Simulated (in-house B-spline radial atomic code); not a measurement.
RPA and G0W0 for Cn6+, [Rn] 5f14 6d5 7s1, highest spin, as one setting changes: the share of exact exchange in the PBE hybrid start. A dash marks a level of low quasi-particle weight. Computed with a B-spline radial code for spherical atoms: all electrons, scalar-relativistic (spin-free one-electron X2C), finite nucleus, each spin shell either full or empty, empty states to l = 9 with an (l + 1/2)⁻⁴ tail; G0W0 by contour deformation at full frequency.

The configuration is carried over from the isoelectronic series.

Without the two-electron picture change, the correlation of inner shells comes somewhat too large for so heavy an element.

```
share of exact exchange in the PBE hybrid start  mean-field level (eV)  G0W0 level (eV)  RPA correlation (Eh)
                                              0                 -75.42     7s up -81.73               -10.489
                                            0.1                 -75.95     7s up -81.69               -10.431
                                            0.2                 -76.47     7s up -81.66               -10.374
                                            0.3                 -77.00     7s up -81.62               -10.319
                                            0.4                 -77.52     7s up -81.58               -10.265
                                            0.5                      ?                ?                     ?
                                            0.6                 -78.56     7s up -81.51               -10.159
                                            0.7                      ?                ?                     ?
                                            0.8                 -79.60     7s up -81.45               -10.057
                                            0.9                 -80.12     7s up -81.42               -10.008
                                              1                 -80.63     7s up -81.39               -9.9592
```

(1) What belongs in the row for 0.5?

(2) What belongs in the row for 0.7?

## Answers

(1) mean-field level (eV): -78.04; G0W0 level (eV): 7s up -81.55; RPA correlation (Eh): -10.212.

(2) mean-field level (eV): -79.08; G0W0 level (eV): 7s up -81.48; RPA correlation (Eh): -10.108.

Time and hardware: 11 timed runs behind this took 39 to 45 s of wall time each (median 42 s), on one thread (processor not recorded).
